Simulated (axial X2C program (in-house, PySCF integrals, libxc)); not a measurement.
# How long does DsC⁻ take?

A bond scan computed with an axial X2C code built on PySCF integrals. Basis: Ds dyall-acv3z [15s17p13d9f4g], C dyall-av3z [8s7p3d2f] (cores contracted in-house).

The run was started with this input:
```json
{"zs": [110, 6], "q": -1, "bas": ["dyall-acv3z", "dyall-av3z"], "levels": ["PBE0", "HF", "r2SCAN0"], "cc": true, "r0": 1.83, "thr": -2.0, "nmax": 90, "npts": 10, "nst": 2, "ntry": 6}
```
```bash
python so2c_b.py task.json out
```

Keys: zs atomic numbers; q charge; bas basis sets; levels methods; cc coupled cluster on or off; r0 starting distance in Å; thr threshold in hartree for freezing inner shells (an s shell follows its p shell); nmax most natural virtual spinors; npts points on the curve; nst determinants followed; ntry starts of the search. HF also brings MP2.

Hardware: 1 thread of Arm Neoverse V1, with other jobs on the host.

Wall time of one point of each curve, integrals apart:

```tsv
Hamiltonian	level	points	seconds a point
spin-free	PBE0	10	2.1
spin-free	HF	10	2.5
spin-free	CCSD(T) (15 electrons, 90 virtuals)	7	14
spin-free	r2SCAN0	10	3.3
2c	PBE0	10	3.4
2c	HF	10	4.9
2c	CCSD(T) (15 electrons, 90 virtuals)	7	18
2c	r2SCAN0	10	4.7
```

The rest:

Search with its distance optimisation 120 s, atoms 110 s, whole task 650 s. Coupled cluster runs on the points near the minimum only. The program drops outer points, and coupled cluster, when its time limit (not in the input) nears; MP2, further determinants and curves that did not converge are not in the table.
